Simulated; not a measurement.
Values are calculated unless marked as measured or tabulated.
Species: the dubnium ion Db4+. Configuration: [Rn] 5f14 6d1 (the NIST ground configuration).

Level of theory: Dirac Kohn-Sham, PBE, spin-unpolarised, spherical densities, point nucleus; open shells are shared between the two j in proportion to 2j + 1 (a radial shooting solver on a logarithmic mesh with Libxc functionals).

Energy parts (hartree):
| part | energy |
|---|---|
| total | -39790.0238 |
| kinetic | 53903.5912 |
| electron-nucleus | -107409.4121 |
| Hartree | 14333.1628 |
| exchange-correlation | -617.3657 |

Orbitals (lengths in bohr, moments of r in powers of bohr; <r^-3> diverges for s and p1/2; r(90%) holds 90 % of the orbital's charge):
orbital  occ.  eigenvalue (hartree)  <r^-3>  r(90%)       <r^4>   <1/r>  small-component weight
1s1/2       2             -5948.053       -  0.0208   9.201e-08   162.0                1.76e-01
2s1/2       2             -1173.077       -  0.0727  0.00001157   42.32                4.28e-02
2p1/2       2             -1134.547       -  0.0621   6.329e-06   42.04                4.29e-02
2p3/2       4             -855.4886   57760  0.0784  0.00001576   26.61                3.38e-02
3s1/2       2             -309.1513       -   0.177   0.0004138   15.02                1.49e-02
3p1/2       2             -291.9132       -   0.169   0.0003427   14.85                1.49e-02
3p3/2       4             -225.4125   15210   0.199   0.0006628   10.74                1.22e-02
3d3/2       4             -200.1482    2742   0.177   0.0004049   10.65                1.21e-02
3d5/2       6             -187.9549    1928   0.185   0.0004824   9.960                1.15e-02
4s1/2       2             -85.80844       -   0.367    0.007923   6.408                5.69e-03
4p1/2       2             -77.80758       -   0.367    0.007826   6.273                5.57e-03
4p3/2       4             -59.36322    4314   0.424     0.01391   4.872                4.54e-03
4d3/2       4             -47.32494   751.0   0.423     0.01356   4.702                4.32e-03
4d5/2       6             -44.16921   510.8   0.438     0.01569   4.459                4.09e-03
4f5/2       6             -28.31512   135.5   0.425     0.01374   4.232                3.74e-03
4f7/2       8             -27.41400   124.3   0.433     0.01471   4.141                3.65e-03
5s1/2       2             -21.66789       -   0.726      0.1229   2.928                2.05e-03
5p1/2       2             -18.28884       -   0.750      0.1394   2.806                1.93e-03
5p3/2       4             -13.30570    1157   0.869      0.2510   2.263                1.53e-03
5d3/2       4              -8.50879   176.3   0.956      0.3638   2.048                1.29e-03
5d5/2       6              -7.78572   117.2   0.996      0.4289   1.947                1.21e-03
5f5/2       6              -2.36977   19.41    1.37       1.574   1.491                7.50e-04
5f7/2       8              -2.24646   17.31    1.41       1.779   1.449                7.15e-04
6s1/2       2              -4.53076       -    1.57       2.649   1.238                5.29e-04
6p1/2       2              -3.45916       -    1.73       3.906   1.116                4.40e-04
6p3/2       4              -2.59713   187.5    2.08       8.074  0.8924                3.04e-04
6d3/2     0.4              -1.43797   17.23    2.81       26.32  0.6621                1.67e-04
6d5/2     0.6              -1.36877   11.17    2.94       31.37  0.6289                1.52e-04
7s1/2       0              -1.38958       -    3.54       68.16  0.5102                1.10e-04
7p1/2       0              -1.12332       -    4.01       112.3  0.4485                8.80e-05
7p3/2       0              -0.96664   37.48    4.56       189.3  0.3896                7.17e-05

The highest occupied level is 6d5/2 at -37.246 eV. The configuration is held as typed, so some empty levels lie below it. Summed over all electrons, <r^2> = 44.51 bohr^2, which gives a Langevin (diamagnetic) susceptibility term of -35.3 x 10^-6 cm^3/mol. The density falls to 0.001 e/bohr^3 at r = 3.28 bohr. For comparison, the ionisation energy in NIST's Atomic Spectra Database is 43 eV (theoretical). In exact Kohn-Sham theory the highest level is minus the ionisation energy, but local and semilocal functionals leave it too shallow, through self-interaction and a potential that decays too fast; potentials with the right tail come closer.

Run on one thread of a shared host, so times are rough (Arm Neoverse V2): 0.23 s of CPU time, 0.23 s wall, 15 iterations on 2554 mesh points.

Beside tabulated values, note that spin-unpolarised runs miss the spin-polarisation part of the exchange energy of open shells.
